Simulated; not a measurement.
A CCSD(T) single point on C2H5BOSi, SMILES `OB1C=C1[SiH3]`.

```yaml
crystal:
  periodic: [false, false, false]
  atoms:
    - {symbol: O, position_ang: [-1.944351, 0.327083, -1.945793]}
    - {symbol: B, position_ang: [-0.793034, -0.011098, -1.326641]}
    - {symbol: C, position_ang: [0.543970, -0.600088, -1.332915]}
    - {symbol: C, position_ang: [0.112010, -0.090995, -0.147175]}
    - {symbol: Si, position_ang: [0.710787, 0.114591, 1.589073]}
    - {symbol: H, position_ang: [-2.573666, 0.758688, -1.363553]}
    - {symbol: H, position_ang: [1.447694, -1.089121, -1.675219]}
    - {symbol: H, position_ang: [2.064285, -0.473219, 1.773759]}
    - {symbol: H, position_ang: [0.757770, 1.563547, 1.916228]}
    - {symbol: H, position_ang: [-0.242366, -0.550489, 2.515136]}
basis:
  gaussian: {orbitals: def2-TZVPP}
correlation: {method: ccsd_t}
output: {orbitals: {seedname: orbitals}}
```

```sh
$ dft run in.yaml --threads 4 --pin off --events-out ev --progress --plain
```

Log, shortened:

```
Functional definition: HF
1408 factors; integrals over basis functions are off by at most 8.7e-4 eV
mean field evaluation 1: about -12709.0668 eV, gradient 4.0e1 eV
mean field evaluation 2: about -12709.3277 eV, gradient 4.0e1 eV
mean field evaluation 4: about -12713.3309 eV, gradient 4.2e0 eV
mean field evaluation 8: about -12713.3984 eV, gradient 2.3e-1 eV
mean field -12713.39874212 eV, -467.2087863217 hartree, gradient 5.4e-6 eV, S^2 0.000000; 0 other end points of the search recorded, 0 dependent functions left out
9 core orbitals not correlated: weight in the atoms' cores, before any rotation towards them, 1.000 or more for the frozen orbitals, at most 0.000 for the correlated occupied ones
reference -12713.39874212 eV, -467.2087863217 hartree; 13, 13 occupied and 214, 214 virtual orbitals, 1408 factors
second order -20.57168961 eV of doubles, -0.00000000 eV of singles
cycle   1  -20.90724108 eV  change   -3.4e-1 eV  update   1.0e-1
cycle   2  -21.45735468 eV  change   -5.5e-1 eV  update   3.0e-2
cycle   3  -21.56781394 eV  change   -1.1e-1 eV  update   1.5e-2
cycle   4  -21.55668752 eV  change    1.1e-2 eV  update   3.9e-3
cycle   5  -21.55661751 eV  change    7.0e-5 eV  update   1.9e-3
cycle   6  -21.55710654 eV  change   -4.9e-4 eV  update   5.0e-4
cycle   7  -21.55688387 eV  change    2.2e-4 eV  update   1.9e-4
cycle   8  -21.55683800 eV  change    4.6e-5 eV  update   6.1e-5
cycle   9  -21.55686294 eV  change   -2.5e-5 eV  update   2.0e-5
perturbative correction -0.94097604 eV, -0.0345802316 hartree
Total energy: -12735.89658110 eV, -468.0355666545 hartree
```

Run time 4.9 min (4 threads of a server CPU on a shared host); peak host memory 1.9 GiB.

The correlation energy is -22.498 eV, 4.2 % of it from (T); the T1 diagnostic reads 0.0125.
